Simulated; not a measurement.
Question: Coulomb parameter of the 5f shell of the neptunium ion Np2+ in the model configuration [Rn] 5f3 6d2, as a second difference U = [E(n + 0.25) + E(n - 0.25) - 2 E(n)] / (0.25)^2 with all orbitals relaxed. "Bare": the charge of the atom changes with n. "Screened": the 6d shell takes up the change at fixed total charge, which measures U(5f,5f) + U(6d,6d) - 2 U(5f,6d). All-electron calculation, scalar-relativistic Kohn-Sham, SCAN, spin-unpolarised, spherical densities, finite nucleus; meta-GGA in the generalised Kohn-Sham scheme; Fermi nuclear charge, rms radius 5.7436 fm. Program: a radial shooting solver on a logarithmic mesh with Libxc functionals. Estimate both.

Answer: U(bare) = 12.816 eV, U(screened by 6d) = 2.373 eV, against the Slater integral F0(5f,5f) = 18.828 eV with frozen orbitals.

Run times: 5 timed runs behind this took 0.21 to 0.28 s of wall time each (median 0.27 s), on one thread (processor not recorded).
